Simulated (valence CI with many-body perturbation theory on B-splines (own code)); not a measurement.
# Sensitivity of CI+MBPT for Pa LXI

Computed by configuration interaction combined with many-body perturbation theory (CI+MBPT): three valence electrons over a frozen Dirac-Fock core [Ar] 3d10, radial functions for each j: 6 s, 6 p, 5 d, 3 f, 1 g, with the one-electron correlation potential Σ1 (screened to all orders), the two-electron term Σ2, the three-electron term Σ3, Breit, model QED; selected single and double excitations, second order for the rest, scaled by the run's own slope (own B-spline code, finite nucleus).

No measured spectrum was set against this ion. As an estimate, large intervals hold to a few tenths of a per cent, small ones and those within an open d or f shell to about a per cent.

The reference run has the lowest level (4s^2 4p1/2) J=1/2 and an ionisation energy of 4162.29 eV. Its largest variational space holds 2728 state functions.

Levels are named by their leading jj configuration (3d3/2^4 stands for four electrons in 3d with j = 3/2), which in mixed levels can hold well under half, so a name can repeat and another be missing. Letters in brackets count levels of one name in rising energy.

Changed runs:
A. lowest core n in screening and Σ2 1 → 2; scale of Σ1 1 → 0
B. screening of Σ1 on → off
C. size limit of the variational space 10000 → 1500; second order for the rest on → off; scale of Σ1 1 → 0; scale of Σ2 1 → 0; three-electron term on → off
D. start configuration 4s2 4p1 → 4s3 (bad on purpose)

Excitation energies of the reference run in cm⁻¹, and shifts in cm⁻¹:

```csv
Level,Reference,A,B,C
(4s 4p1/2^2) J=1/2,1164760,+1489,-40,+1580
(4s^2 4p3/2) J=3/2,2401960,-3744,+180,-5345
(4s 4p1/2 4p3/2) J=3/2 [a],3412140,-2230,+140,-8344
(4s 4p1/2 4p3/2) J=5/2,3507530,-2244,+140,-5727
(4s 4p1/2 4p3/2) J=3/2 [b],3634320,-2202,+139,-1098
(4s 4p1/2 4p3/2) J=1/2,3654100,-2264,+141,+2343
(4s^2 4d3/2) J=3/2,4212440,-926,+93,+5505
(4s^2 4d5/2) J=5/2,4687850,-2329,+163,+2133
(4p1/2^2 4p3/2) J=3/2,4791840,-716,+99,+1739
(4s 4p1/2 4d3/2) J=3/2 [a],5132460,+664,+49,-3735
(4s 4p1/2 4d3/2) J=5/2,5221810,+648,+50,-1596
(4s 4p1/2 4d3/2) J=1/2,5362650,+630,+50,+6173
Ionisation energy (eV),4162.29,-2.22,+0.09,-2.24
```

Run D: It gave no result: a shell was given more electrons than it holds. The program said: "a valence shell holds more than 4l+2 electrons".

Timing: 4 of the runs behind this took 20 to 22 s of wall time each, on one thread of Intel Xeon Platinum 8488C (Sapphire Rapids). The hosts were shared with other jobs.
